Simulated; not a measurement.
cis-Mn(CN)2(en)2 (C6H16MnN6). Charge 0, multiplicity 2. Geometry PBE-D4/def2-SVP; atoms count from 1.

Cartesian coordinates in Å:
```
Mn -0.0005 0.0040 -0.0039
C 1.2326 -0.9150 -1.1982
N 2.1113 -1.4338 -1.8101
C -1.2251 0.9078 1.2104
N -2.0885 1.3582 1.8939
N -1.1332 -1.6890 0.3432
C -0.3108 -2.6042 1.1636
C 0.3987 -1.7704 2.2232
N 1.1780 -0.7220 1.5301
H -1.9904 -1.4181 0.8518
H -1.4133 -2.1615 -0.5267
H -0.9097 -3.4129 1.6397
H 0.4371 -3.0723 0.4904
H -0.3511 -1.2589 2.8620
H 1.0296 -2.4185 2.8725
H 2.0418 -1.1192 1.1263
H 1.4455 0.0102 2.2016
N 1.1308 1.7111 -0.3297
C 0.7100 2.2496 -1.6408
C -0.8037 2.1267 -1.7545
N -1.1790 0.7107 -1.5559
H 0.9523 2.4014 0.4141
H 2.1418 1.5161 -0.3540
H 1.0246 3.3064 -1.7945
H 1.2015 1.6290 -2.4185
H -1.2938 2.7071 -0.9456
H -1.1515 2.5328 -2.7310
H -0.9991 0.1698 -2.4141
H -2.1857 0.6548 -1.3452
```

Single mean-field runs in def2-TZVP are fitted with def2-universal-jkfit. The name describes the sextet; other states may take another shape. At PBE0-D4/def2-TZVP a sextet of charge 0 lies 1.02 eV below the doublet, each at its own geometry.

Problem. Estimate the Mulliken populations from the PBE0/def2-TZVP orbitals of the program.

Solution. 
```json
{"atom": "Mn1", "charge (e)": "0.13", "spin (α − β)": "1.13", "d electrons": "5.93"}
{"atom": "C2", "charge (e)": "-0.49", "spin (α − β)": "-0.04", "d electrons": "–"}
{"atom": "N3", "charge (e)": "-0.14", "spin (α − β)": "0.01", "d electrons": "–"}
{"atom": "C4", "charge (e)": "-0.49", "spin (α − β)": "-0.04", "d electrons": "–"}
{"atom": "N5", "charge (e)": "-0.14", "spin (α − β)": "0.01", "d electrons": "–"}
{"atom": "N6", "charge (e)": "-0.36", "spin (α − β)": "-0.02", "d electrons": "–"}
{"atom": "C7", "charge (e)": "-0.16", "spin (α − β)": "0.00", "d electrons": "–"}
{"atom": "C8", "charge (e)": "-0.16", "spin (α − β)": "0.00", "d electrons": "–"}
{"atom": "N9", "charge (e)": "-0.36", "spin (α − β)": "-0.02", "d electrons": "–"}
{"atom": "H10", "charge (e)": "0.26", "spin (α − β)": "0.00", "d electrons": "–"}
{"atom": "H11", "charge (e)": "0.25", "spin (α − β)": "0.00", "d electrons": "–"}
{"atom": "H12", "charge (e)": "0.13", "spin (α − β)": "0.00", "d electrons": "–"}
{"atom": "H13", "charge (e)": "0.16", "spin (α − β)": "0.00", "d electrons": "–"}
{"atom": "H14", "charge (e)": "0.16", "spin (α − β)": "0.00", "d electrons": "–"}
{"atom": "H15", "charge (e)": "0.13", "spin (α − β)": "0.00", "d electrons": "–"}
{"atom": "H16", "charge (e)": "0.26", "spin (α − β)": "0.00", "d electrons": "–"}
{"atom": "H17", "charge (e)": "0.25", "spin (α − β)": "0.00", "d electrons": "–"}
{"atom": "N18", "charge (e)": "-0.36", "spin (α − β)": "-0.02", "d electrons": "–"}
{"atom": "C19", "charge (e)": "-0.16", "spin (α − β)": "0.00", "d electrons": "–"}
{"atom": "C20", "charge (e)": "-0.16", "spin (α − β)": "0.00", "d electrons": "–"}
{"atom": "N21", "charge (e)": "-0.36", "spin (α − β)": "-0.02", "d electrons": "–"}
{"atom": "H22", "charge (e)": "0.25", "spin (α − β)": "0.00", "d electrons": "–"}
{"atom": "H23", "charge (e)": "0.26", "spin (α − β)": "0.00", "d electrons": "–"}
{"atom": "H24", "charge (e)": "0.13", "spin (α − β)": "0.00", "d electrons": "–"}
{"atom": "H25", "charge (e)": "0.16", "spin (α − β)": "0.00", "d electrons": "–"}
{"atom": "H26", "charge (e)": "0.16", "spin (α − β)": "0.00", "d electrons": "–"}
{"atom": "H27", "charge (e)": "0.13", "spin (α − β)": "0.00", "d electrons": "–"}
{"atom": "H28", "charge (e)": "0.25", "spin (α − β)": "0.00", "d electrons": "–"}
{"atom": "H29", "charge (e)": "0.26", "spin (α − β)": "0.00", "d electrons": "–"}
```
Mulliken values depend strongly on the basis.

Problem. Where does the spin sit?

Solution. Summed by element: Mn 1.13, C -0.06, N -0.07, H 0.01, of 1 unpaired in all. Largest on single atoms: Mn1 1.13, C4 -0.04, C2 -0.04.

Problem. And the Mayer bond orders between heavy atoms (over 0.3)?

Solution. Mn1–C2 0.74 (1.95 Å); Mn1–C4 0.74 (1.95 Å); Mn1–N6 0.45 (2.07 Å); Mn1–N9 0.45 (2.07 Å); Mn1–N18 0.44 (2.07 Å); Mn1–N21 0.44 (2.07 Å); C2–N3 2.93 (1.19 Å); C4–N5 2.93 (1.19 Å); N6–C7 0.98 (1.48 Å); C7–C8 1.03 (1.52 Å); C8–N9 0.98 (1.48 Å); N18–C19 0.97 (1.48 Å); C19–C20 1.03 (1.52 Å); C20–N21 0.97 (1.48 Å).
